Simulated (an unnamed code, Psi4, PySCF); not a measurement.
pyridine (C5H5N), singlet, at a GFN2-xTB geometry. Base run: CAMB3LYP/6-311G** (PySCF).

Input for PySCF:
```python
from pyscf import gto, scf, dft

mol = gto.Mole()
mol.atom = '''
    N     0.00742982   -0.00202824    1.39890042
    C    -0.00729504    0.00199145   -1.37352275
    C     0.00593743    1.13226510    0.72050688
    C     0.00169873   -1.13434967    0.71724306
    C    -0.00577111   -1.19111707   -0.66858228
    C    -0.00131259    1.19305082   -0.66514919
    H    -0.01303551    0.00355852   -2.45435009
    H     0.01080092    2.03373642    1.31980399
    H     0.00318739   -2.03755505    1.31394154
    H    -0.01026046   -2.14122739   -1.18042206
    H    -0.00224565    2.14464139   -1.17425062
'''
mol.basis = '6-311g**'
mol.verbose = 4
mol.build()

mf = dft.RKS(mol)
mf.xc = 'camb3lyp'
mf.kernel()
```

The same geometry, method and basis name were run in the unnamed code and Psi4 and PySCF, at each program's defaults and at the settings that a row names. The base is PySCF at its defaults. Differences at the defaults can come from grids, fitting, cores and function types together.

```
code and settings                                                                             ΔE vs base (µEh)  basis functions      E (Eh)  SCF cycles  dipole (D)
--------------------------------------------------------------------------------------------  ----------------  ---------------  ----------  ----------  ----------
PySCF, defaults (exact integrals, its default grid, spherical functions)                                   0.0              138  -248.20544          11        2.18
Psi4, defaults (density fitting with its default set, its default grid, spherical functions)             -57.3              138  -248.20550           8        2.18
unnamed code, defaults (factorised integrals, its default grid, spherical functions)                             0.7              138  -248.20544           -           -
PySCF, density fitting with def2-universal-jkfit                                                         -65.8              138  -248.20551          11        2.18
PySCF, fine grid                                                                                           3.3              138  -248.20544          11        2.18
Psi4, exact integrals, spherical functions, fine grid                                                      3.3              138  -248.20544          11        2.18
unnamed code, high accuracy                                                                                      3.5              138  -248.20544           -           -
```
